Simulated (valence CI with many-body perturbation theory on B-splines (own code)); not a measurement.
Values are calculated unless marked as measured or tabulated.
**A CI+MBPT run for Lv LIV**

The program does CI of the valence electrons with many-body perturbation theory for a frozen closed Dirac-Fock core.

Command, and the settings that its task file holds:

```sh
python run_cv.py task.json out
```

```
atom Lv  Z=116  mass_number=293  rms_radius_fm=6.1226
core [Kr] 4d10 4f14 5s1
valence 5s2 5p1
avg = 1
basis = S
breit = 1
cap = 10000
capref = 1200
cscale = 1
de = 0.0
dress = 0
eps = 2e-08
h = 0.27
hh = 1
l2 = 3
lcore = 6
maxit = 60
n2 = 5
natural = 1
nlev = 21
nno = [3, 3, 3, 2, 1]
nroot = 26
nsp = [3, 3, 2, 1, 0]
pt2 = 1
qed = 1
rpa = 1
s1 = 1
s2 = 1
s3 = 1
screen = 1
tol = 2e-05
```

(1) What became of the run, and why?

## Answers

(1) It gave no result: the perturbation theory needs a core of closed shells. The program said: "the core must hold closed shells only".
